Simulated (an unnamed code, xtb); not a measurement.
## Two isomers of CH7BFN

Structure I: `C[NH2+][BH2-]F`, a singlet. Structure II: `C[B@H-]([NH3+])F`, a singlet. Both are isolated molecules in the gas phase, relaxed with PBE-D3(BJ)/def2-SVP, each in the lowest conformer that the search found.

Energies in hartree; the thermal terms are from PBE-D3(BJ)/def2-SVP harmonic frequencies (ideal gas, rigid rotor, one conformer each, 298.15 K, 1 atm) and include the zero-point energy:

|  | I | II |
| --- | --- | --- |
| E, CCSD(T)/def2-SVP | −221.076620 | −221.097675 |
| E, MP2/def2-SVP | −221.016513 | −221.039049 |
| E, MP2/def2-TZVPP | −221.439247 | −221.463374 |
| zero-point energy | 0.090553 | 0.089552 |
| H(298 K) − E | 0.096946 | 0.096433 |
| G(298 K) − E | 0.062619 | 0.061444 |

Correct the CCSD(T) difference for the basis set by the MP2 change, then work out ΔE, ΔE₀, ΔH and ΔG for I → II in kJ/mol (1 Eh = 2625.50 kJ/mol) and the equilibrium ratio [II]/[I].

1. Differences II − I: CCSD(T) −0.021055, MP2 in the small set −0.022536, MP2 in the large set −0.024127 Eh.
2. ΔE = −0.021055 + (−0.024127 − (−0.022536)) = −0.022646 Eh = −59.46 kJ/mol.
3. ΔE₀ = ΔE + ΔZPE = −0.022646 + (−0.001001) Eh = −62.09 kJ/mol.
4. ΔH = ΔE + (−0.000513) Eh = −60.80 kJ/mol.
5. ΔG = ΔE + (−0.001175) Eh = −62.54 kJ/mol, so ΔS = (ΔH − ΔG)/T = +5.8 J/(mol K).
6. kT = 0.9442 mEh, so K = [II]/[I] = exp(−ΔG/kT) = exp(+25.23) ≈ 9.1 × 10^10.

Structure II is favoured at this temperature. An error of 4 kJ/mol in ΔG would change K by a factor of 5. GFN2-xTB gave ΔE the other sign. Mirror images and further conformers aren't counted.

As drawn, II has 1 C–B, 1 N–H in place of 1 C–N, 1 B–H.

Other levels gave ΔE = +20.0 (GFN2-xTB); −35.6 (HF/STO-3G, GFN2-xTB geometries); −62.7 (r2SCAN-D4/def2-SVP, GFN2-xTB geometries); −58.3 (PBE-D3(BJ)/def2-SVP); −54.0 (HF/def2-SVP); −59.2 (MP2/def2-SVP); −55.3 (CCSD(T)/def2-SVP) kJ/mol. The correlated steps freeze 4 core orbitals. Programs: unnamed code, xtb 6.7.1.

Wall-clock times with 11 atoms in the input: unnamed code (12 runs), 0.57 s to 3.3 min each. They ran on one thread of Intel Xeon at 2.5 GHz (Skylake/Cascade Lake). The hosts were shared, so the times are rough. The unnamed code was a development build.
